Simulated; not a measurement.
Start from `C=[N][GeH]([F])[Cl]` and change one atom or group to get `C[O][GeH]([F])[Cl]`.

PBE0-D4/def2-TZVP geometries, multiplicity 1. Each molecule was computed in one conformer, which needn't be the lowest.

Scalar relativity is left out up to krypton.

```json
{"property": "size of the dipole moment (PBE/def2-TZVPP) / D", "`C=[N][GeH]([F])[Cl]`": "2.38"}
{"property": "size of the dipole moment (B3LYP/def2-TZVPP) / D", "`C=[N][GeH]([F])[Cl]`": "2.52"}
{"property": "LUMO energy (PBE0/def2-TZVPP) / eV", "`C=[N][GeH]([F])[Cl]`": "-1.51"}
{"property": "HOMO energy (ωB97M-V/def2-TZVPP) / eV", "`C=[N][GeH]([F])[Cl]`": "-10.15"}
{"property": "LUMO energy (PBE/def2-TZVPP) / eV", "`C=[N][GeH]([F])[Cl]`": "-2.63"}
{"property": "HOMO–LUMO gap (PBE0/def2-TZVPP) / eV", "`C=[N][GeH]([F])[Cl]`": "6.37"}
```

What does the change do to each property? (Estimate.)

Computed: 
```json
{"property": "size of the dipole moment (PBE/def2-TZVPP) / D", "`C[O][GeH]([F])[Cl]`": "2.64", "shift": "0.26"}
{"property": "size of the dipole moment (B3LYP/def2-TZVPP) / D", "`C[O][GeH]([F])[Cl]`": "2.80", "shift": "0.28"}
{"property": "LUMO energy (PBE0/def2-TZVPP) / eV", "`C[O][GeH]([F])[Cl]`": "-0.31", "shift": "1.20"}
{"property": "HOMO energy (ωB97M-V/def2-TZVPP) / eV", "`C[O][GeH]([F])[Cl]`": "-11.08", "shift": "-0.93"}
{"property": "LUMO energy (PBE/def2-TZVPP) / eV", "`C[O][GeH]([F])[Cl]`": "-1.37", "shift": "1.26"}
{"property": "HOMO–LUMO gap (PBE0/def2-TZVPP) / eV", "`C[O][GeH]([F])[Cl]`": "8.38", "shift": "2.01"}
```

With PBE0 the HOMO falls by 0.81 eV and the LUMO rises by 1.20 eV, so the gap widens by about 2.01 eV. PBE moves the HOMO by -0.58 eV and ωB97M-V by -0.93 eV. The zero-point energy changes by 29.8 kJ/mol with +3 modes. Dipoles are sizes alone; their direction can turn.

B3LYP here is the variant with VWN-RPA as its local correlation; programs differ in this.

Positive LUMOs are unbound, so they and the gaps depend on the basis.

Wall times of runs on species here (8 to 9 atoms): PBE0-D4/def2-TZVPP single point (2 runs), 1.8 to 4.5 s each; B97M-V/def2-TZVPP single point (2 runs), 3.1 to 11 s each; wB97M-V/def2-TZVPP single point (2 runs), 5.5 to 15 s each; PBE0-D4/def2-TZVP relaxation, 28 s; PBE0-D4/def2-TZVP vibrational analysis (2 runs), 76 s to 2.7 min each. They ran on 4 threads of Arm Neoverse V1 or Intel Xeon 6975P-C. The hosts were shared, so the times are rough. The program was a development build.
